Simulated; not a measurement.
Calculated with an electronic-structure code (gas phase, PBE0-D4/def2-TZVP geometries, no zero-point term in ΔE). CCSD(T)/CBS is the MP2 limit (def2-TZVPP, def2-QZVPP) plus CCSD(T) − MP2 in def2-TZVPP, frozen cores. This one scheme is used for every species, atoms too. For atomizations the MP2-based limit and the directly extrapolated one differ by several kJ/mol either way, and by 10 to 25 for some Ge, Se and Sn compounds, so smaller differences from it don't rank the levels. Functionals use def2-TZVPP. B3LYP here is the variant with VWN-RPA as its local correlation; programs differ in this. Open shells (•) are unrestricted, without spin–orbit coupling. Spin–orbit coupling would lower the free atoms: a little for Al, C, F, O. One conformer a species, not always the lowest.

`[CH3][Al]([F])[N]=C=O` → Al• + 2 C• + F• + 3 H• + N• + O•  (atomization)

```csv
level,ΔE (kJ/mol),difference from CCSD(T)/CBS
B3LYP-D4,3976.6,9.0
CAM-B3LYP-D4,3996.2,28.6
ωB97X-V,3982.1,14.5
PBE,4095.2,127.6
r2SCAN,3998.1,30.5
PBE0,3967.2,-0.4
B3LYP,3950.9,-16.7
CAM-B3LYP,3982.4,14.8
LC-ωPBE,3989.0,21.4
MP2/def2-SVP,3885.4,-82.2
CCSD/def2-SVP,3693.7,-273.9
CCSD(T)/def2-SVP,3750.4,-217.2
SCS-MP2/def2-TZVPP,3945.9,-21.7
CCSD/def2-TZVPP,3768.8,-198.8
MP2/def2-QZVPP,4074.8,107.2
SCS-MP2/def2-QZVPP,4024.8,57.2
CCSD(T)/CBS,3967.6,0
```

Largest T1 diagnostic among the species: 0.018.

The D4 term adds +25.7 kJ/mol with B3LYP and +13.6 kJ/mol with PBE0; it sums over pairs of atoms, weighted by their polarisabilities, and B3LYP, whose exchange is more repulsive, gets the larger term. In def2-TZVPP, CCSD(T) changes the Hartree–Fock value by +1049.0 kJ/mol (the triples alone add +81.8 kJ/mol) and MP2 changes it by +1202.9 kJ/mol; breaking electron pairs costs correlation energy, which Hartree–Fock lacks.

Wall times of runs on species here (9 atoms): LC-wPBE/def2-TZVPP single point, 1.4 s; CAM-B3LYP-D4/def2-TZVPP single point, 2 s; CCSD(T)/def2-SVP single point, 2.5 s; wB97X-V/def2-TZVPP single point, 3.4 s; PBE0-D4/def2-TZVP relaxation, 17 s; PBE0-D4/def2-TZVP vibrational analysis, 68 s. They ran on 4 threads of Intel Xeon Platinum 8581C. The hosts were shared, so the times are rough. The program was a development build.
